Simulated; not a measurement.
C2H4FNSi can be A, `FC1=C([SiH3])N1`, or B, `N#C[SiH2]CF`.

Isolated molecules relaxed with PBE0-D4/def2-TZVP; ΔE leaves out vibrations. CCSD(T)/CBS adds triple-zeta CCSD(T) − MP2 to the extrapolated MP2 energy (def2 sets, frozen cores). Functionals use def2-TZVPP. Each species was taken in one conformer, which may not be the lowest.

**Question.** Which isomer does CCSD(T)/CBS put lower? Give the gap. (Estimate.)

**Answer.** Computed: B, by 319.0 kJ/mol.

**Question.** Give E(B) − E(A) in kJ/mol with LDA (SPW92), r2SCAN-D4, CCSD/def2-TZVPP, BLYP-D4, B2PLYP, PBE0-D4, CCSD(T)/def2-TZVPP. (Best estimate.)

**Answer.** Computed: LDA (SPW92) -245.8, r2SCAN-D4 -291.0, CCSD/def2-TZVPP -331.6, BLYP-D4 -300.8, B2PLYP -319.7, PBE0-D4 -287.6, CCSD(T)/def2-TZVPP -322.2. None reverses the order clearly.

**Question.** Does the order hold for the free energy at 298.15 K (harmonic terms from PBE0-D4)? (Best estimate.)

**Answer.** Computed: Yes: G(B) − G(A) = -313.5 kJ/mol, for one conformer each.

Largest T1 diagnostic: 0.014.

From PBE to PBE0 (25 % exact exchange), in def2-TZVPP and without D4, E(B) − E(A) moves by −13.4 kJ/mol. In def2-TZVPP, CCSD(T) changes the Hartree–Fock value by +41.0 kJ/mol (the triples alone add +9.4 kJ/mol) and MP2 changes it by +39.9 kJ/mol.

Wall times of runs on species here (9 atoms): BLYP-D4/def2-TZVPP single point (2 runs), 2.6 to 2.8 s each; r2SCAN-D4/def2-TZVPP single point (2 runs), 7 s each; PBE0-D4/def2-TZVP relaxation (2 runs), 32 to 69 s each; PBE0-D4/def2-TZVP vibrational analysis (2 runs), 2.8 to 3 min each. They ran on 2 threads of Arm Neoverse V1 or Arm Neoverse V2. The hosts were shared with other jobs. The program was a development build.
